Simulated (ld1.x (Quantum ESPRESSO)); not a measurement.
## gadolinium (Gd) TM: all-electron and pseudo phase curves

* Element: gadolinium (Gd)
* Generator: ld1.x (Quantum ESPRESSO) 7.5
* Type: norm-conserving Troullier–Martins (Kleinman–Bylander form)
* Functional: PBEsol
* Relativity: scalar-relativistic
* Frozen core: [Kr] 4d10
* Valence charge: 18
* Reference configuration: 4f7 5s2 5p6 5d1 6s1 6p0 (charge +1)
* Partial waves: 5s (bound): rc 1.90 bohr; 5p (bound): rc 2.55 bohr; 5d (bound): rc 1.90 bohr; 4f (bound): rc 1.05 bohr
* Local potential: all-electron potential smoothed inside 1.90 bohr (lloc = -1)
* Core correction: a·sin(br)/r model core, default radius (core density twice the valence density)

Occupied shells without a wave of their own: 6s. They enter only through the test configuration that unscreens the potential, and ld1.x also counts them in the model core charge.

The phase is arctan(r·u′/u) with u = r·R(r), unwrapped; energies in Ry, scanned from -6 to 5 Ry. A pole is an energy at which the radial function vanishes at the test radius. The pseudo phase is shifted by a multiple of π to meet the all-electron one at the reference energy, and phase errors are pseudo minus all-electron; the curves can meet again beyond the range given. Levels narrower than the energy grid can be missing from the lists of poles.

```tsv
channel	radius (bohr)	reference energy (Ry)	poles, all-electron	poles, pseudo	unbroken range about the reference energy with phases within 0.05 rad	phase error 1 Ry above the reference energy (rad)
s	2.75	-4.13	-4.04, 2.77	-4.04, 2.14	below -0.7	-0.000
p	2.75	-2.47	-2.24, 4.26	-2.24, 3.43	below 0.1	-0.003
d	2.75	-0.62	0.31	0.30	below 2.4	-0.001
f	2.75	-1.11	-1.07, 3.39	-1.07, 3.75	below 0.7	+0.006
```

ld1.x takes every shell without a wave as core, so the model core holds the 6s electrons as well and exchange and correlation see them twice. This cancels in the reference configuration, but the file is broken for other ones, and its errors say nothing about a proper core correction.

Phases in the d channel:

```csv
E (Ry),all-electron,pseudo
-6.00,1.412,1.412
-5.48,1.403,1.403
-4.96,1.393,1.393
-4.44,1.380,1.380
-3.92,1.364,1.364
-3.40,1.343,1.343
-2.88,1.314,1.314
-2.36,1.269,1.269
-1.84,1.189,1.188
-1.32,0.985,0.985
-0.80,-0.049,-0.049
-0.28,-1.303,-1.303
0.24,-1.553,-1.554
0.76,-1.663,-1.666
1.28,-1.751,-1.756
1.80,-1.856,-1.869
2.32,-2.043,-2.084
2.84,-2.559,-2.752
3.36,-3.747,-3.953
3.88,-4.294,-4.372
4.40,-4.479,-4.523
4.92,-4.570,-4.602
```

Time and hardware: the calculation behind this took 3 s of wall time on one thread (processor not recorded).
